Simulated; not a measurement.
The gradient vanishes at this geometry of [SH3]− (point group C2v).

```xyz
4

S     -0.4045     0.0000     0.0000
H     -0.2509     0.0000     1.6593
H     -0.2509     0.0000    -1.6593
H      0.9064     0.0000     0.0000
```
Charge -1, spin multiplicity 1.

Problem. A frequency calculation with Hartree-Fock/def2-TZVPD, restricted follows. What does it show?

Solution. First-order saddle, 942i cm⁻¹. Modes (cm⁻¹): 942i, 918, 1027, 1303, 1468, 2947. The lowest imaginary mode moves mainly H2, H3. Stepping along it and relaxing lowers the energy by 64.3 kcal/mol: it ends as separated HS + H2 (closest contact S1···H4 3.3 Å, total charge -1), SMILES [H][H].[SH-], and the point group is then Cs (minimum of the loosely bound pieces). At the end point: Which piece holds the charge is not read from the run. At the end point: Distances between the pieces and their soft modes are only loosely converged.
